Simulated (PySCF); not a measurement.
## Cost of excited-state runs on `CCc1ccc(C=O)cc1`, C₉H₁₀O

Numbering as in the mapped SMILES `[CH3:1][CH2:2][c:3]1[cH:4][cH:5][c:6]([CH:7]=[O:8])[cH:9][cH:10]1`. Hydrogens are named by the atom that carries them.

PySCF with density fitting, on 1 thread of an Arm Neoverse V2, shared host. Command: `OMP_NUM_THREADS=1 python excited_run.py task.json out`

(1) How long does each of these runs take, and how much memory?
- first hyperpolarisability, CAM-B3LYP/aug-cc-pVDZ; usual settings
- excited states, CAM-B3LYP/aug-cc-pVDZ; Tamm-Dancoff; spin-orbit couplings; 6 states; 5 triplets; quadratic response for 4 states
- excited states, CAM-B3LYP/aug-cc-pVDZ; two-photon moments; 8 states; quadratic response for 6 states; 0 triplets

## Answers

(1) 
```
                      run                  level  basis functions  wall time  peak memory (GiB)
first hyperpolarisability  CAM-B3LYP/aug-cc-pVDZ              320      110 s                1.5
           excited states  CAM-B3LYP/aug-cc-pVDZ              320      110 s                1.5
           excited states  CAM-B3LYP/aug-cc-pVDZ              320    2.5 min                1.5
```
Times from a shared host are rough.
